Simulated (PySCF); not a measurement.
Here is a job for PySCF.
```python
from pyscf import gto, scf, dft

mol = gto.Mole()
mol.atom = '''
    N     0.021758   -0.015192   -1.016644
    P     0.021868   -0.004436    0.514081
'''
mol.basis = 'def2-tzvp'
mol.charge = 0
mol.spin = 2
mol.verbose = 4
mol.build()

mf = dft.UKS(mol)
mf.xc = 'pbe'
mf.kernel()
g = mf.nuc_grad_method()
grad = g.kernel()
```

**Question.** What does this run give for the nuclear repulsion energy, HOMO energy, <S^2>, number of basis functions, dipole moment?

**Answer.** 
```json
{
  "nuclear_repulsion_energy": "36.2980 Eh",
  "HOMO energy": "-4.08 eV",
  "<S^2>": "2.010",
  "number_of_basis_functions": "68",
  "dipole_moment": "1.37 D"
}
```

These values belong to the state on which the SCF converged, which isn't shown to be the lowest.
